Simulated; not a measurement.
All-electron atom: the hafnium ion Hf69+ in 2s1 2p2 (not the ground configuration). All-electron calculation, Dirac Kohn-Sham, PBEsol, spin-unpolarised, spherical densities, finite nucleus; open shells fill j = l - 1/2 first; Fermi nuclear charge, rms radius 5.347 fm. Program: a radial shooting solver on a logarithmic mesh with Libxc functionals.

Unscreened Slater integrals over Kohn-Sham orbitals (cm^-1). Large and small components are both included. Empty in this configuration: 1s1/2.

integral,value
"F0(2p1/2,2p1/2)",3266300
"F0(2p1/2,2s1/2)",2875700
"G1(2p1/2,2s1/2)",1466800
"F0(2p1/2,1s1/2)",4492200
"G1(2p1/2,1s1/2)",820460
"F0(2s1/2,2s1/2)",2645100
"F0(2s1/2,1s1/2)",3804700
"G0(2s1/2,1s1/2)",461190
"F0(1s1/2,1s1/2)",1.1099e+07

Time and hardware: the run behind this took 0.04 s (wall time) on one thread (processor not recorded).
